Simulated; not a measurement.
A set of 12 reactions (substitution), with CCSD(T)/CBS values in kJ/mol:

```csv
reaction,ΔE
`C[CH](C)[Mg][CH](C)C` + `[NH2][Sn]([Cl])([Cl])[Cl]` → `CC(C)[NH][Sn]([Cl])([Cl])[Cl]` + `C[CH](C)[MgH]`,10.9
`[CH3][Al]([CH3])[N]=C=O` + `[OH][GeH2][OH]` → `C[O][GeH2][OH]` + `[CH3][AlH][N]=C=O`,106.3
`C[SiH](N)O[SiH3]` + `[NH2][GaH2]` → `C[NH][GaH2]` + `N[SiH2]O[SiH3]`,91.6
`FC(F)(Br)I` + H–F → `FC(F)(F)Br` + HI,-22.3
`BCB(C)O` + HI → `BCI` + `CBO`,31.0
`CCC(N)=O` + `OCS` → `COCS` + `CC(N)=O`,30.3
`FC/C=C/Br` + `BNC` → `BN(C)CF` + `C=CBr`,4.5
`C#CCCCl` + `CCO` → `CCOCCCl` + `C#C`,51.6
`CB(N)F` + `[Li][SH]` → `[Li][S]C` + `NBF`,87.4
`C#C[SiH2]CCl` + HBr → `ClCBr` + `C#C[SiH3]`,59.0
`O[B-]1(F)OC(C(F)(F)F)=CC(C(F)(F)F)=[O+]1` + `[OH][Sn][Cl]` → `FC(F)(F)C1=CC(C(F)(F)F)=[O+][Sn-]([Cl])[O]1` + `OB(O)F`,-110.5
`COC#C[SiH3]` + `CCCN` → `CCCNC` + `OC#C[SiH3]`,-9.4
```

Isolated molecules relaxed with PBE0-D4/def2-TZVP; ΔE leaves out vibrations. CCSD(T)/CBS adds triple-zeta CCSD(T) − MP2 to the extrapolated MP2 energy (def2 sets, frozen cores). This one scheme is used for every species. DFT in def2-TZVPP. B3LYP here is the variant with VWN-RPA as its local correlation; programs differ in this. def2 core potentials past Kr. For Br, Ga, Ge, I, Li, Mg, Sn outer-core shells are correlated without core-valence functions, which leaves a few kJ/mol of doubt a bond. Scalar relativity is left out up to krypton. One conformer a species, not always the lowest. Close contacts that the SMILES don't draw, and that count in the energies: I···B 2.50 Å in `BCI`.

Q: Give the mean, mean absolute and largest difference (level minus CCSD(T)/CBS, kJ/mol) for: PBE-D4, PBE0-D4, B3LYP-D4, B2PLYP, PBE, PBE0, B3LYP, HF/def2-TZVPP, MP2/def2-TZVPP, SCS-MP2/def2-TZVPP, HF/def2-QZVPP, MP2/def2-QZVPP, SCS-MP2/def2-QZVPP, MP2/CBS(def2). (Best estimate.)

A: Computed: 
```csv
level,mean,mean absolute,largest
PBE-D4,-0.5,4.4,12.2
PBE0-D4,-0.4,4.5,-14.6
B3LYP-D4,-2.9,5.0,-10.0
B2PLYP,-1.4,4.7,-14.3
PBE,0.3,6.8,17.5
PBE0,0.3,5.8,-19.7
B3LYP,-1.6,7.5,-19.9
HF/def2-TZVPP,-6.8,12.0,-52.7
MP2/def2-TZVPP,0.3,1.8,5.7
SCS-MP2/def2-TZVPP,-2.3,3.2,-7.7
HF/def2-QZVPP,-6.8,11.9,-51.8
MP2/def2-QZVPP,1.3,2.9,8.4
SCS-MP2/def2-QZVPP,-1.3,2.2,-4.3
MP2/CBS(def2),2.0,4.4,14.3
```

The largest T1 diagnostic in the set is 0.017, for `[OH][Sn][Cl]` (customary mark 0.02).

CCSD(T)/CBS is a level of theory with its own doubt, and the functionals carry their triple-zeta basis error, so these figures describe this set and don't rank the functionals.

Wall times of runs on species here (2 to 21 atoms): PBE-D4/def2-TZVPP single point (47 runs), 0.2 to 15 s each on 2 to 11 threads, plus one NVIDIA H100 GPU for 6 of the runs; B3LYP-D4/def2-TZVPP single point (47 runs), 0.25 to 19 s each on 2 to 11 threads, plus one NVIDIA H100 GPU for 6 of the runs; CCSD(T)/def2-QZVPP single point (11 runs), 0.75 s to 5.2 min each on 2 to 4 threads, plus one NVIDIA H100 GPU for 2 of the runs; PBE0-D4/def2-TZVP vibrational analysis (40 runs), 1.2 s to 8.9 min each on 2 to 11 threads, plus one NVIDIA H100 GPU for 3 of the runs. They ran on various AMD EPYC, Arm Neoverse and Intel Xeon processors (where recorded). Some hosts and some GPUs were shared, and the program was a development build.
